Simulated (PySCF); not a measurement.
**Stationary points of ThO2**

These are results of PBE0 in PySCF with Th Stuttgart RSC 1997 with ECP60, O def2-TZVP; scalar-relativistic core potentials, no spin–orbit coupling; density-fitted integrals, not measurements.

Relaxations began from a few typed shapes. The search is not exhaustive: other isomers or separated fragments can lie lower, and high-lying points may rest on an excited occupation.

```
   spin  group              bonds         angles  imaginary modes (cm⁻¹)  ΔE (kJ/mol)  ΔE with ZPE (kJ/mol)
singlet    C2v  Th–O 1.885 Å (×2)  O–Th–O 118.8°                    none          0.0                   0.0
singlet    D∞h  Th–O 1.881 Å (×2)  O–Th–O 180.0°              137i, 137i         37.4                     –
```

The lowest minimum found is the singlet C2v: Th–O 1.885 Å (×2); O–Th–O 118.8°.

Formally Th is in oxidation state +4, with 0 electrons left for the f, d and s shells; the Mulliken f population is 0.95.

For the lowest minimum: spin–orbit coupling, left out here, can matter for elements this heavy.

Timing: of two timed runs behind this (inputs of 3 atoms), the shorter took 30 s of wall time and the longer 50 s, on 4 threads of Arm Neoverse V2. The hosts were shared, so the times are rough.
